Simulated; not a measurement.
Reactions of CH₇AlSi (`[AlH2][CH2][SiH3]`).

Computed with an electronic-structure code on PBE0-D4/def2-TZVP structures; ΔE is electronic, products minus reactants. CCSD(T)/CBS is the MP2 limit (def2-TZVPP, def2-QZVPP) plus CCSD(T) − MP2 in def2-TZVPP, frozen cores. This one scheme is used for every species. DFT in def2-TZVPP. def2 core potentials past Kr. For Ge, Sb, Se outer-core shells are correlated without core-valence functions, which leaves a few kJ/mol of doubt a bond. Scalar relativity is left out up to krypton. Each species was taken in one conformer, which may not be the lowest. Close contacts that the SMILES don't draw, and that count in the energies: H···Al 1.95 Å in `BN([SiH3])[CH2][AlH2]`; Al···F 2.07 Å in `CC(F)[BH][AlH2]`.

| reaction | ωB97X-V (kcal/mol) | B2PLYP (kcal/mol) | ωB97M-V (kcal/mol) | HF/CBS(def2) (kcal/mol) | CCSD(T)/CBS(def2) (kcal/mol) |
| --- | --- | --- | --- | --- | --- |
| `[AlH2][CH2][SiH3]` + `N[SiH2]N` → `N[SiH2]N[CH2][AlH2]` + SiH₄ | 25.3 | 26.0 | 26.2 | 25.7 | 26.9 |
| `[AlH2][CH2][SiH3]` + `N[SiH2]S` → `N[SiH2][S][AlH2]` + `C[SiH3]` | -28.8 | -29.0 | -28.8 | -29.2 | -29.1 |
| `[AlH2][CH2][SiH3]` + `[SiH3]P` → `[SiH3]P[SiH3]` + `[CH3][AlH2]` | -4.1 | -3.8 | -3.7 | -2.2 | -4.2 |
| `[AlH2][CH2][SiH3]` + `C[SiH2]BO` → `C[SiH2]BO[SiH3]` + `[CH3][AlH2]` | -16.1 | -17.5 | -15.9 | -21.7 | -16.3 |
| `[AlH2][CH2][SiH3]` + `O[SiH2]F` → `O[SiH](F)[AlH2]` + `C[SiH3]` | 5.4 | 6.3 | 7.5 | 6.6 | 6.7 |
| `[AlH2][CH2][SiH3]` + `N[SiH3]` → `[SiH3]N[SiH3]` + `[CH3][AlH2]` | -10.4 | -11.0 | -10.4 | -13.0 | -10.5 |
| `[AlH2][CH2][SiH3]` + `[OH][SbH2]` → `[OH][SbH][CH2][SiH3]` + `[AlH3]` | 4.5 | 4.9 | 4.8 | 5.8 | 3.2 |
| `[AlH2][CH2][SiH3]` + `BN[SiH3]` → `BN([SiH3])[CH2][AlH2]` + SiH₄ | 16.9 | 18.2 | 17.5 | 21.5 | 17.2 |
| `[AlH2][CH2][SiH3]` + `BC(C)F` → `CC(F)[BH][AlH2]` + `C[SiH3]` | 2.3 | 3.3 | 2.5 | 6.4 | 2.6 |
| `[AlH2][CH2][SiH3]` + `[GeH3][SeH]` → `[SiH3][Se][GeH3]` + `[CH3][AlH2]` | -12.8 | -13.0 | -12.9 | -12.9 | -13.7 |

Largest T1 diagnostic: 0.014, for `[OH][SbH2]`.

Wall-clock times of runs on species here (4 to 14 atoms): PBE0-D4/def2-TZVPP single point (25 runs), 0.35 to 5.5 s each on 2 to 4 threads; wB97M-V/def2-TZVPP single point (25 runs), 1.4 to 20 s each on 2 to 4 threads; CCSD(T)/def2-QZVPP single point (7 runs), 4.9 s to 6.2 min each on 2 to 4 threads, plus one NVIDIA H100 GPU for 3 of the runs; PBE0-D4/def2-TZVP vibrational analysis (22 runs), 6 s to 3.6 min each on 2 to 4 threads. They ran on various AMD EPYC, Arm Neoverse and Intel Xeon processors (where recorded). Some hosts and some GPUs were shared with other jobs. The program was a development build.
